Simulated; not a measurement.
Calculated with an electronic-structure code (gas phase, PBE0-D4/def2-TZVP geometries, no zero-point term in ΔE). CBS: MP2 limit from def2 TZ/QZ plus the TZ coupled-cluster correction, frozen cores. This one scheme is used for every species. Functionals use def2-TZVPP. B3LYP here is the variant with VWN-RPA as its local correlation; programs differ in this. HSE06 is defined as in plane-wave codes. Each species was taken in one conformer, which may not be the lowest.

Reaction (ligand exchange at the Si–O bond): `O[SiH](Cl)Cl` + CH₃OH → `CO[SiH](Cl)Cl` + H₂O

`O[SiH](Cl)Cl`:

Z-matrix (Å, degrees):
```
Si
Cl 1 2.042
Cl 1 2.041 2 107.4
O 1 1.621 2 111.2 3 -121.9
H 1 1.467 2 109.8 3 119.4
H 4 0.959 1 119.4 2 59.9
```

CH₃OH:

Z-matrix (Å, degrees):
```
C
O 1 1.409
H 1 1.097 2 112.4
H 1 1.090 2 107.0 3 -118.5
H 1 1.097 2 112.4 3 123.0
H 2 0.959 1 108.5 3 -61.6
```

`CO[SiH](Cl)Cl`:

Cartesian coordinates in Å:
```
C 0.861 -0.996 -0.486
O -0.369 -0.316 -0.654
Si -0.947 0.871 0.273
Cl -1.163 0.243 2.206
Cl 0.328 2.468 0.288
H 0.902 -1.492 0.488
H 0.933 -1.749 -1.271
H 1.703 -0.305 -0.574
H -2.248 1.275 -0.270
```

H₂O:

```xyz
3

O     0.174   -0.063    0.343
H     0.464   -0.360   -0.523
H    -0.637    0.423    0.180
```

```
             level  ΔE (kcal/mol)  difference from CCSD(T)/CBS
       LDA (SPW92)           -0.9                          1.3
            PBE-D4           -1.1                          1.1
         revPBE-D4           -1.5                          0.7
           BLYP-D4           -1.8                          0.4
         r2SCAN-D4           -1.0                          1.2
            B97M-V           -1.0                          1.2
           PBE0-D4           -1.1                          1.1
          B3LYP-D4           -1.7                          0.5
        r2SCANh-D4           -1.0                          1.2
        r2SCAN0-D4           -1.1                          1.1
          HSE06-D4           -1.1                          1.1
          BHLYP-D4           -1.8                          0.4
      CAM-B3LYP-D4           -1.4                          0.8
           ωB97X-V           -1.3                          0.9
           ωB97M-V           -1.3                          0.9
            B2PLYP           -0.9                          1.3
          PBE-QIDH           -1.1                          1.1
               PBE            0.0                          2.2
            revPBE            0.5                          2.7
              BLYP            0.2                          2.4
            r2SCAN           -0.7                          1.5
             B3LYP            0.0                          2.2
           r2SCANh           -0.7                          1.5
           r2SCAN0           -0.7                          1.5
             HSE06           -0.2                          2.0
             BHLYP           -0.3                          1.9
         CAM-B3LYP           -0.4                          1.8
           LC-ωPBE           -0.4                          1.8
       HF/def2-SVP           -0.4                          1.8
     CCSD/def2-SVP           -1.3                          0.9
  CCSD(T)/def2-SVP           -1.5                          0.7
     HF/def2-TZVPP           -0.1                          2.1
    MP2/def2-TZVPP           -2.1                          0.1
SCS-MP2/def2-TZVPP           -1.6                          0.6
   CCSD/def2-TZVPP           -1.4                          0.8
CCSD(T)/def2-TZVPP           -1.7                          0.5
     HF/def2-QZVPP           -0.3                          1.9
    MP2/def2-QZVPP           -2.4                         -0.2
      HF/CBS(def2)           -0.3                          1.9
    CCSD/CBS(def2)           -1.9                          0.3
       CCSD(T)/CBS           -2.2                            0
```

Largest T1 diagnostic among the species: 0.010.

Leaving LDA and LC-ωPBE aside and taking each functional with its dispersion term where it has one, the values spread over 1.0 kcal/mol, from BLYP-D4 to B2PLYP. LDA lies −0.9 kcal/mol from PBE without D4. The D4 term adds −1.7 kcal/mol with B3LYP and −1.0 kcal/mol with PBE0; it sums over pairs of atoms, weighted by their polarisabilities, and B3LYP, whose exchange is more repulsive, gets the larger term. In def2-TZVPP, CCSD(T) changes the Hartree–Fock value by −1.6 kcal/mol (the triples alone add −0.3 kcal/mol) and MP2 changes it by −2.0 kcal/mol.

CCSD(T)/CBS has its own doubt, a few kJ/mol and more with outer-core shells, so smaller differences from it don't rank the levels.

Wall times of runs on species here (3 to 9 atoms): revPBE-D4/def2-TZVPP single point (4 runs), 0.2 to 2.9 s each on 2 to 4 threads; PBE0-D4/def2-TZVPP single point (4 runs), 0.2 to 8.5 s each on 2 to 4 threads; r2SCAN-D4/def2-TZVPP single point (4 runs), 0.45 to 9.5 s each on 2 to 4 threads; LC-wPBE/def2-TZVPP single point, 5 s on 2 threads; PBE0-D4/def2-TZVP relaxation (4 runs), 0.8 to 54 s each on 2 to 4 threads; CCSD(T)/def2-QZVPP single point (3 runs), 1.4 s to 1.9 min each on 2 threads, plus one NVIDIA H100 GPU for one of the runs. The processor was Arm Neoverse V1 (where recorded). Some hosts and some GPUs were shared, so the times are rough. The program was a development build.
